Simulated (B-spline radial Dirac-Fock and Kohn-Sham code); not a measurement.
**X-ray form factors of mendelevium in several charge states**

Calculated with a radial finite-basis atomic code, using configuration-average Dirac-Fock orbitals.

Configurations: Md [Rn] 5f13 7s2; Md⁺ [Rn] 5f13 7s1; Md³⁺ [Rn] 5f12; Md⁴⁺ [Rn] 5f11. The first column is f₀ of Md, the others are differences from it.

```tsv
s (Å⁻¹)	Md	Δ Md⁺	Δ Md³⁺	Δ Md⁴⁺
0	101.000	-1.000	-3.000	-4.000
0.1	95.842	-0.133	-1.147	-1.927
0.2	86.696	+0.061	-0.135	-0.503
0.3	77.034	+0.005	-0.028	-0.126
0.4	68.327	-0.009	-0.019	-0.026
0.5	61.106	-0.005	-0.001	+0.013
0.7	50.342	+0.003	+0.032	+0.061
0.9	42.739	0.000	+0.019	+0.041
1.1	37.010	-0.001	-0.004	-0.003
1.4	30.351	0.000	-0.011	-0.025
```
